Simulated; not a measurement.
Values are calculated unless marked as measured or tabulated.
All-electron atom: the thorium ion Th56+ in [Ar] 3d10 4s2 4p4 (the NIST ground configuration). Code: a radial shooting solver on a logarithmic mesh with Libxc functionals. Model: scalar-relativistic Kohn-Sham, PBE, spin-polarised, spherical densities, finite nucleus; open shells are filled with parallel spins first (spin-orbit coupling, left out, can overturn this in heavy ions); Fermi nuclear charge, rms radius 5.7848 fm.

Normalised radial functions P(r) = r R(r), r in bohr:

```
   r/bohr * 3p down (the largest magnitude, 2.82, reaches the edge; | marks zero)
 0.002048                             |*
 0.002309                             |*
 0.002603                             |*
 0.002935                             |*
 0.003283                             |*
 0.003701                             | *
 0.004173                             | *
 0.004705                             | *
 0.005305                             |  *
 0.005981                             |  *
  0.00669                             |   *
 0.007543                             |   *
 0.008505                             |    *
 0.009589                             |     *
  0.01081                             |      *
  0.01209                             |       *
  0.01363                             |        *
  0.01537                             |          *
  0.01733                             |           *
  0.01954                             |            *
  0.02204                             |             *
  0.02465                             |              *
  0.02779                             |               *
  0.03133                             |               *
  0.03533                             |               *
  0.03983                             |              *
  0.04491                             |            *
  0.05023                             |         *
  0.05664                             |     *
  0.06386                             | *
    0.072                         *   |
  0.08118                   *         |
   0.0908              *              |
   0.1024         *                   |
   0.1154     *                       |
   0.1301  *                          |
   0.1467  *                          |
   0.1654   *                         |
   0.1851      *                      |
   0.2086          *                  |
   0.2352               *             |
   0.2652                   *         |
   0.2991                       *     |
   0.3372                         *   |
   0.3771                           * |
   0.4252                            *|
   0.4794                             *
   0.5406                             *
   0.6095                             *
   0.6872                             *
   0.7686                             *
   0.8667                             *
   0.9771                             *
```

3p down: eigenvalue -7190.8 eV, 1 radial node at r = 0.0662 bohr, <r> = 0.153 bohr, 90 % of the charge inside 0.229 bohr.

Cost: the calculation behind this needed 0.24 s (wall time) on one thread (processor not recorded).
